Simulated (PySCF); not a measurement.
Point-charge models of `[O+]#[C-]->[W](<-[C-]#[O+])(<-[C-]#[O+])(<-[C-]#[O+])(<-[C-]#[S+])<-[C-]#[S+]` (cis-W(CS)2(CO)4) against its computed dipole.

Coordinates (PBE0-D3(BJ)/def2-SVP, Å) and charges (e) from the PBE0/pcSseg-1 (def2-TZVP on W) density (PySCF):

```tsv
atom	x	y	z	Mulliken	ESP-fitted
W1	-0.041	-0.004	-0.044	+0.0417	-0.4804
C2	-0.050	-0.014	1.980	-0.2256	-0.0959
S3	-0.033	-0.023	3.528	+0.0760	+0.0700
C4	-0.004	0.010	-2.153	+0.2589	+0.2693
O5	0.034	0.020	-3.293	-0.1972	-0.1745
C6	1.983	-0.003	-0.008	-0.2256	-0.0936
S7	3.530	-0.004	0.051	+0.0761	+0.0690
C8	-2.150	-0.007	-0.046	+0.2593	+0.2694
O9	-3.290	-0.011	-0.029	-0.1972	-0.1743
C10	-0.010	2.074	-0.002	+0.2731	+0.3947
O11	0.029	3.213	0.044	-0.2064	-0.2245
C12	-0.006	-2.082	-0.022	+0.2731	+0.3958
O13	0.037	-3.221	0.014	-0.2063	-0.2251
```

Task: Form Σ q r in debye for every column and set it beside the full dipole.

Result: The full density gives (0.27, 0.00, 0.28) D, 0.39 D in size; dipole vectors point from the negative to the positive end.

```json
{"scheme": "Mulliken", "μx": "-0.51", "μy": "0.00", "μz": "-0.52", "size (D)": "0.73", "share of the full size (%)": "184", "angle to the full dipole (°)": "179"}
{"scheme": "ESP-fitted", "μx": "0.22", "μy": "0.00", "μz": "0.23", "size (D)": "0.32", "share of the full size (%)": "80", "angle to the full dipole (°)": "0"}
```

Task: Which set comes closest?

Result: Length of the difference vector: ESP-fitted 0.08 D, Mulliken 1.12 D. Closest: ESP-fitted. The schemes that divide the density aren't constrained to reproduce the dipole.

Task: With the origin at the mean of the coordinates, (0.002, -0.004, 0.002) Å, which are the largest single terms, by size, of the ESP-fitted dipole along the direction of the full one?

Result: C4 -2.01, C8 -1.98, O5 +1.97, O9 +1.93, S3 +0.85 D; all 13 atoms together +0.32 D. The single terms depend on the origin, their sum doesn't.

Task: Give the size of the full dipole in other units.

Result: 0.39 D = 0.155 au = 0.082 e·Å = 1.32 × 10⁻³⁰ C·m.

Isolated species at its PBE0-D3(BJ)/def2-SVP geometry, gas phase. Atoms past krypton carry effective core potentials; spin–orbit coupling is left out.

Cost: the PBE0/pcSseg-1 W:def2-TZVP NMR shielding run behind this (13 atoms in its input) took 1.8 min of wall time on one thread of Arm Neoverse V1, with a peak memory of 1.5 GiB. The host was shared with other jobs, which can slow a run.
